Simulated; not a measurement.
Isolated molecules relaxed with PBE0-D4/def2-TZVP; ΔE leaves out vibrations. CCSD(T)/CBS is the MP2 limit (def2-TZVPP, def2-QZVPP) plus CCSD(T) − MP2 in def2-TZVPP, frozen cores. This one scheme is used for every species. Functionals use def2-TZVPP. def2 core potentials past Kr. For In outer-core shells are correlated without core-valence functions, which leaves a few kJ/mol of doubt a bond. One conformer a species, not always the lowest.

Consider the ligand exchange at the In–S bond: `C[S][In]([Cl])[Cl]` + NH₃ → `[NH2][In]([Cl])[Cl]` + CH₃SH.

```
             level  ΔE (kcal/mol)
              PBE0           18.6
         CAM-B3LYP           16.3
      MP2/def2-SVP           17.6
SCS-MP2/def2-QZVPP           17.6
```

Problem. What does CCSD(T)/CBS give? (An estimate is asked.)

Solution. The calculation gave: +18.2 kcal/mol. The listed levels differ from it by 0.4, -1.9, -0.6, -0.6 kcal/mol.

Largest T1 diagnostic among the species: 0.013.

Leaving LDA and LC-ωPBE aside and taking each functional with its dispersion term where it has one, the values, not all of them listed here, spread over 2.3 kcal/mol, from ωB97X-V to HSE06-D4. The D4 term adds +1.6 kcal/mol with B3LYP and +0.9 kcal/mol with PBE0; it sums over pairs of atoms, weighted by their polarisabilities, and B3LYP, whose exchange is more repulsive, gets the larger term. At CCSD(T), def2-SVP lies −0.7 kcal/mol from the extrapolated value and def2-TZVPP −0.7 kcal/mol.

B3LYP here is the variant with VWN-RPA as its local correlation; programs differ in this.

CCSD(T)/CBS has its own doubt, a few kJ/mol and more with outer-core shells, so smaller differences from it don't rank the levels.

Wall-clock times of runs on species here (4 to 8 atoms): LC-wPBE/def2-TZVPP single point (3 runs), 0.4 to 3.1 s each; wB97X-V/def2-TZVPP single point (4 runs), 0.9 to 13 s each; MP2/def2-QZVPP single point (2 runs), 20 s each; PBE0-D4/def2-TZVP vibrational analysis (4 runs), 7.5 s to 2.8 min each. They ran on 2 to 4 threads of various AMD EPYC, Arm Neoverse and Intel Xeon processors (where recorded). Some hosts were shared, and the program was a development build.
